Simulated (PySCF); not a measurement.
Compound: (ClZn-mu-OMe)2, C₂H₆Cl₂O₂Zn₂ (singlet state).
Bonds: Zn1–Cl2, Zn1–O3, Zn1–O7, O3–C4, O3–Zn5, Zn5–Cl6, Zn5–O7, O7–C8. Hydrogens: H9, H10, H11 on C4; H12, H13, H14 on C8.

The closed-shell ground state was solved at several levels (PySCF, density fitting, gas phase, non-relativistic). Geometry: PBE0-D3(BJ)/def2-SVP; no solvent, vibrations or thermal averaging.

| level | basis functions | total energy (Eh) | HOMO (eV) | LUMO (eV) | gap (eV) | dipole (D) |
| --- | --- | --- | --- | --- | --- | --- |
| PBE/pcSseg-1 (pcSseg-2 on Zn) | 292 | -4708.4964 | -6.78 | -2.15 | 4.63 | 0.09 |
| PBE0/pcSseg-1 (pcSseg-2 on Zn) | 292 | -4708.6094 | -8.27 | -1.22 | 7.05 | 0.11 |
| B3LYP/pcSseg-1 (pcSseg-2 on Zn) | 292 | -4709.8123 | -7.96 | -1.50 | 6.46 | 0.11 |

Q: Estimate the row for B3LYP/def2-SVPD, a basis of 256 functions; the other rows only guide the guess.

A: Total energy -4708.8613 Eh, HOMO -8.16 eV, LUMO -1.73 eV, gap 6.43 eV, dipole 0.12 D.

Q: Over all these levels, which gives the widest orbital gap and which the narrowest?

A: PBE0/pcSseg-1 (pcSseg-2 on Zn) (global hybrid, 25 % exact exchange) has the widest, 7.05 eV, and PBE/pcSseg-1 (pcSseg-2 on Zn) (GGA) the narrowest, 4.63 eV. The two share the basis. From the narrowest to the widest the HOMO moves by -1.49 eV and the LUMO by +0.93 eV.

Q: In the pcSseg-1 (pcSseg-2 on Zn) basis, how does the gap go with the fixed share of exact exchange?

A: PBE (0 %) 4.63 eV; B3LYP (20 %) 6.46 eV; PBE0 (25 %) 7.05 eV. Each rise in the share widens the gap here.

Q: How far do the dipole and the HOMO energy spread over the levels?

A: The dipole runs from 0.09 to 0.12 D (mean 0.11 D) and the HOMO from -8.27 to -6.78 eV.

Wall time of the runs with 14 atoms in the input: B3LYP/pcSseg-1 Zn:pcSseg-2 NMR shielding, 73 s; PBE/pcSseg-1 Zn:pcSseg-2 NMR shielding, 80 s; PBE0/pcSseg-1 Zn:pcSseg-2 NMR shielding, 93 s; TDDFT B3LYP/def2-SVPD, 8.1 min. They ran on one thread of Arm Neoverse V1. This isn't a like-for-like benchmark. The hosts were shared with other jobs, which can slow a run.
